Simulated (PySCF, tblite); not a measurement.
Isomers of C6H12OSi, one GFN2-xTB conformer each. Single-point energies are computed at PBE0/pcSseg-1 (PySCF, gas phase, no added dispersion term), electronic only.

| SMILES | GFN2-xTB relative energy (kcal/mol) |
| --- | --- |
| [SiH3]C[C@H]1CC=CCO1 | 24.2 |
| C=C[C@@H]1[C@@H]([SiH3])[C@@H]1OC | 51.3 |
| O=C[C@@H]1CCC[SiH2]C1 | 23.3 |
| CCO[SiH]1CC=CC1 | 4.1 |
| CC(=O)/C=C/[SiH](C)C | 48.0 |
| C=C(C)[C@@H]1[SiH2][C@H]1OC | 65.7 |
| C=C(C=O)[SiH2]CCC | 50.1 |
| C=C(C=C(C)C)O[SiH3] | 0.0 |

Conformers: `[SiH3:1][CH2:2][C@H:3]1[CH2:4][CH:5]=[CH:6][CH2:7][O:8]1` with Si1–C2–C3–C4 -155°, C2–C3–C4–C5 167°, C3–C4–C5–C6 -18°, C5–C6–C7–O8 -13°, C6–C7–O8–C3 46°; `[CH2:1]=[CH:2][C@@H:3]1[C@@H:4]([SiH3:5])[C@@H:6]1[O:7][CH3:8]` with C1–C2–C3–C4 -139°, C4–C6–O7–C8 84°; `[O:1]=[CH:2][C@@H:3]1[CH2:4][CH2:5][CH2:6][SiH2:7][CH2:8]1` with O1–C2–C3–C4 -129°, C2–C3–C4–C5 171°, C3–C4–C5–C6 70°, C4–C5–C6–Si7 -57°, C5–C6–Si7–C8 44°; `[CH3:1][CH2:2][O:3][SiH:4]1[CH2:5][CH:6]=[CH:7][CH2:8]1` with C1–C2–O3–Si4 176°, C2–O3–Si4–C5 180°; `[CH3:1][C:2](=[O:3])/[CH:4]=[CH:5]/[SiH:6]([CH3:7])[CH3:8]` with C1–C2–C4–C5 -176°, C4–C5–Si6–C7 22°; `[CH2:1]=[C:2]([CH3:3])[C@@H:4]1[SiH2:5][C@H:6]1[O:7][CH3:8]` with C1–C2–C4–Si5 50°, Si5–C6–O7–C8 152°; `[CH2:1]=[C:2]([CH:3]=[O:4])[SiH2:5][CH2:6][CH2:7][CH3:8]` with C1–C2–C3–O4 179°, C1–C2–Si5–C6 -1°, C2–Si5–C6–C7 -171°, Si5–C6–C7–C8 -63°; `[CH2:1]=[C:2]([CH:3]=[C:4]([CH3:5])[CH3:6])[O:7][SiH3:8]` with C1–C2–C3–C4 180°, C1–C2–O7–Si8 -1°.

Problem. What does PBE0/pcSseg-1 give for the same structures?

Solution. 
```json
{"SMILES": "CCO[SiH]1CC=CC1", "PBE0/pcSseg-1 E (Eh)": "-600.06291", "PBE0/pcSseg-1 (kcal/mol)": "0.0", "GFN2-xTB (kcal/mol)": "4.1", "point group": "C1"}
{"SMILES": "O=C[C@@H]1CCC[SiH2]C1", "PBE0/pcSseg-1 E (Eh)": "-600.04270", "PBE0/pcSseg-1 (kcal/mol)": "12.7", "GFN2-xTB (kcal/mol)": "23.3", "point group": "C1"}
{"SMILES": "CC(=O)/C=C/[SiH](C)C", "PBE0/pcSseg-1 E (Eh)": "-600.04233", "PBE0/pcSseg-1 (kcal/mol)": "12.9", "GFN2-xTB (kcal/mol)": "48.0", "point group": "C1"}
{"SMILES": "C=C(C=C(C)C)O[SiH3]", "PBE0/pcSseg-1 E (Eh)": "-600.02046", "PBE0/pcSseg-1 (kcal/mol)": "26.6", "GFN2-xTB (kcal/mol)": "0.0", "point group": "near Cs"}
{"SMILES": "C=C(C=O)[SiH2]CCC", "PBE0/pcSseg-1 E (Eh)": "-600.01199", "PBE0/pcSseg-1 (kcal/mol)": "32.0", "GFN2-xTB (kcal/mol)": "50.1", "point group": "C1"}
{"SMILES": "[SiH3]C[C@H]1CC=CCO1", "PBE0/pcSseg-1 E (Eh)": "-600.00654", "PBE0/pcSseg-1 (kcal/mol)": "35.4", "GFN2-xTB (kcal/mol)": "24.2", "point group": "C1"}
{"SMILES": "C=C[C@@H]1[C@@H]([SiH3])[C@@H]1OC", "PBE0/pcSseg-1 E (Eh)": "-599.96175", "PBE0/pcSseg-1 (kcal/mol)": "63.5", "GFN2-xTB (kcal/mol)": "51.3", "point group": "C1"}
{"SMILES": "C=C(C)[C@@H]1[SiH2][C@H]1OC", "PBE0/pcSseg-1 E (Eh)": "-599.95016", "PBE0/pcSseg-1 (kcal/mol)": "70.7", "GFN2-xTB (kcal/mol)": "65.7", "point group": "C1"}
```

GFN2-xTB puts C=C(C=C(C)C)O[SiH3] lowest instead; measured from each level's own lowest isomer, the values differ by up to 35.1 kcal/mol (CC(=O)/C=C/[SiH](C)C: 48.0 against 12.9). As drawn, the lowest has an Si–O bond, which the highest lacks; the highest has a three-membered ring, which the lowest lacks. Neighbours under 2.5 kcal/mol apart (O=C[C@@H]1CCC[SiH2]C1 and CC(=O)/C=C/[SiH](C)C) can change places with a better method, another conformer or zero-point energy.

Problem. Which frontier levels, dipoles and rotational constants go with these structures?

Solution. 
```tsv
SMILES	HOMO (eV, PBE0/pcSseg-1)	LUMO (eV)	dipole (D)	A, B, C (MHz)
CCO[SiH]1CC=CC1	-6.94	0.84	1.24	4000, 899.9, 835.8
O=C[C@@H]1CCC[SiH2]C1	-7.12	-0.57	3.08	3036, 1111, 878.1
CC(=O)/C=C/[SiH](C)C	-7.26	-1.77	3.02	3354, 722.9, 624.0
C=C(C=C(C)C)O[SiH3]	-6.11	-0.42	0.48	3146, 968.1, 753.4
C=C(C=O)[SiH2]CCC	-7.56	-1.93	3.38	3419, 815.4, 688.5
[SiH3]C[C@H]1CC=CCO1	-7.29	0.37	2.06	3789, 1106, 895.1
C=C[C@@H]1[C@@H]([SiH3])[C@@H]1OC	-6.91	0.38	1.32	1611, 1365, 789.6
C=C(C)[C@@H]1[SiH2][C@H]1OC	-6.33	-0.20	0.79	2108, 1235, 949.1
```

Problem. What happens when harmonic zero-point energies from GFN2-xTB frequencies are added?

Solution. 
| SMILES | ZPE (kcal/mol) | electronic (kcal/mol) | with ZPE (kcal/mol) |
| --- | --- | --- | --- |
| CCO[SiH]1CC=CC1 | 103.1 | 0.0 | 0.0 |
| O=C[C@@H]1CCC[SiH2]C1 | 102.7 | 12.7 | 12.2 |
| CC(=O)/C=C/[SiH](C)C | 100.1 | 12.9 | 9.9 |
| C=C(C=C(C)C)O[SiH3] | 98.8 | 26.6 | 22.2 |
| C=C(C=O)[SiH2]CCC | 100.2 | 32.0 | 29.0 |
| [SiH3]C[C@H]1CC=CCO1 | 100.7 | 35.4 | 33.0 |
| C=C[C@@H]1[C@@H]([SiH3])[C@@H]1OC | 98.6 | 63.5 | 58.9 |
| C=C(C)[C@@H]1[SiH2][C@H]1OC | 100.2 | 70.7 | 67.8 |

The zero-point energies span 4.5 kcal/mol. The lowest isomer stays, but the order above it changes.

Wall times with 20 atoms in the input: PBE0/pcSseg-1 NMR shielding in PySCF (8 runs), 35 s to 2.2 min each. They ran on one thread of various Arm Neoverse and Intel Xeon processors. Each time covers all that its run computed. The hosts were shared with other jobs.
